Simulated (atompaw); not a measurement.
**Nd PAW (atompaw): all-electron and pseudo phase curves**

```json
{
 "Element": "Nd (Z = 60)",
 "Generator": "atompaw 4.2.0.5",
 "Type": "PAW",
 "Functional": "LDA (PW92)",
 "Relativity": "scalar-relativistic",
 "Frozen core": "[Kr] 4d10 4f3",
 "Valence charge": "11",
 "Reference configuration": "5s2 5p6 5d1 6s2 6p0",
 "Partial waves": "5s (bound): rc 1.60 bohr; 6s (bound): rc 3.00 bohr; 5p (bound): rc 2.60 bohr; 6p (bound, empty): rc 3.00 bohr; 5d (bound): rc 3.00 bohr; 5d channel at 1.45 Ry: rc 3.00 bohr",
 "Local potential": "bessel scheme, radius 2.75 bohr",
 "Core correction": "smooth core density matched at 1.70 bohr",
 "Augmentation charge": "besselshape compensation charge, radius 2.75 bohr; PAW radius 3.00 bohr; waves and projectors: custom polynom gramschmidtortho"
}
```

The phase is arctan(r·u′/u) with u = r·R(r), unwrapped; energies in Ry, scanned from -5 to 5 Ry. A pole is an energy at which the radial function vanishes at the test radius. The pseudo phase is shifted by a multiple of π to meet the all-electron one at the reference energy, and phase errors are pseudo minus all-electron; the curves can meet again beyond the range given. Levels narrower than the energy grid can be missing from the lists of poles.

```tsv
channel	radius (bohr)	reference energy (Ry)	poles, all-electron	poles, pseudo	unbroken range about the reference energy with phases within 0.05 rad	phase error 1 Ry above the reference energy (rad)
s	3.01	-0.29	-3.16, 2.50	-3.16, 2.39	below 3.5	-0.003
p	3.01	-0.10	-1.65, 3.73	-1.65, 3.86	the whole range	+0.010
d	3.01	-0.22	0.52	0.52	the whole range	+0.000
```

Phases in the d channel:

| E (Ry) | all-electron | pseudo |
| --- | --- | --- |
| -5.00 | 1.417 | 1.417 |
| -4.76 | 1.413 | 1.413 |
| -4.52 | 1.409 | 1.409 |
| -4.28 | 1.404 | 1.404 |
| -4.04 | 1.398 | 1.398 |
| -3.80 | 1.392 | 1.392 |
| -3.56 | 1.385 | 1.386 |
| -3.32 | 1.378 | 1.378 |
| -3.08 | 1.369 | 1.369 |
| -2.84 | 1.359 | 1.360 |
| -2.60 | 1.348 | 1.348 |
| -2.36 | 1.334 | 1.334 |
| -2.12 | 1.317 | 1.317 |
| -1.88 | 1.296 | 1.296 |
| -1.64 | 1.268 | 1.268 |
| -1.40 | 1.229 | 1.229 |
| -1.16 | 1.171 | 1.171 |
| -0.92 | 1.072 | 1.072 |
| -0.68 | 0.864 | 0.865 |
| -0.44 | 0.277 | 0.277 |
| -0.20 | -0.807 | -0.807 |
| 0.04 | -1.289 | -1.289 |
| 0.28 | -1.472 | -1.472 |
| 0.52 | -1.569 | -1.569 |
| 0.76 | -1.635 | -1.635 |
| 1.00 | -1.688 | -1.688 |
| 1.24 | -1.737 | -1.737 |
| 1.48 | -1.789 | -1.789 |
| 1.72 | -1.852 | -1.851 |
| 1.96 | -1.935 | -1.935 |
| 2.20 | -2.063 | -2.062 |
| 2.44 | -2.289 | -2.282 |
| 2.68 | -2.739 | -2.715 |
| 2.92 | -3.448 | -3.406 |
| 3.16 | -3.979 | -3.945 |
| 3.40 | -4.245 | -4.221 |
| 3.64 | -4.387 | -4.369 |
| 3.88 | -4.474 | -4.458 |
| 4.12 | -4.532 | -4.519 |
| 4.36 | -4.575 | -4.562 |
| 4.60 | -4.608 | -4.595 |
| 4.84 | -4.634 | -4.621 |

Timing: the atompaw run behind this took 21 s on one thread (processor not recorded).
